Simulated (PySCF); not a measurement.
The vertical singlet excitations below were computed for one of the candidates. Method used: TDDFT PBE0/def2-SVPD, vertical, gas phase, core orbitals frozen in the response (PySCF 2.14.0, density-fitted response routines). Geometries: GFN2-xTB, one conformer each.

| state | ν̃ (cm⁻¹) | f | main configurations (H = HOMO, L = LUMO) |
| --- | --- | --- | --- |
| S1 | 36220 | 0.0037 | H→L (99%) |
| S2 | 44340 | 0.013 | H-1→L (93%) |
| S3 | 45600 | 0.019 | H-2→L (69%), H→L+1 (25%) |
| S4 | 46560 | 0.083 | H→L+1 (66%), H-2→L (27%) |
| S5 | 49280 | 0.173 | H→L+2 (84%) |
| S6 | 53190 | 0.0006 | H-1→L+1 (42%), H-1→L+2 (34%), H-2→L+1 (11%) |
| S7 | 53440 | 0.026 | H-6→L (24%), H-4→L (21%), H-5→L (19%) |
| S8 | 54400 | 0.021 | H-1→L+2 (53%), H-1→L+1 (22%), H-3→L (8%) |

Triplets computed (Tamm–Dancoff): 3.92, 4.90, 5.05 eV.

Orbital energies (eV): HOMO-3 -9.66, HOMO-2 -8.82, HOMO-1 -8.66, HOMO -7.68, LUMO -1.88, LUMO+1 -0.84, LUMO+2 -0.67.

Question: Which structure fits?
A. `CNC(=O)COC`
B. `N#C[Si]1(O)[SiH2]C[SiH2]1`
C. `C(C)c1nnncc1`

Answer: B. Its S1 lies at 4.49 eV; the nearest of the others has S1 at 3.41 eV. S1 is HOMO→LUMO (99%). Löwdin shares by element: HOMO silicon 64%, oxygen 11% (atoms not listed hold the other 25%); LUMO silicon 54%, carbon 12% or more (atoms not listed hold the other 34%). At the same level the other candidates give, for their lowest levels:
- `CCc1ccnnn1`: 3.41 eV (f 0.004); 3.74 eV (f 0.000); 4.13 eV (f 0.000); 4.45 eV (f 0.005); 5.98 eV (f 0.006); T1 2.47 eV; HOMO -6.91, LUMO -1.78 eV
- `CNC(=O)COC`: 5.66 eV (f 0.001); 6.58 eV (f 0.005); 6.74 eV (f 0.008); 7.17 eV (f 0.156); 7.28 eV (f 0.011); T1 5.16 eV; HOMO -7.16, LUMO 0.40 eV

Shape of the structure used: `[N:1]#[C:2][Si:3]1([OH:4])[SiH2:5][CH2:6][SiH2:7]1`: H–O4–Si3–C2 -46°.

Time and hardware: 3 timed runs behind this (TDDFT PBE0/def2-SVPD; inputs of 14 to 16 atoms) took 31 to 71 s of wall time each, on one thread of various Arm Neoverse processors. The hosts were shared with other jobs.
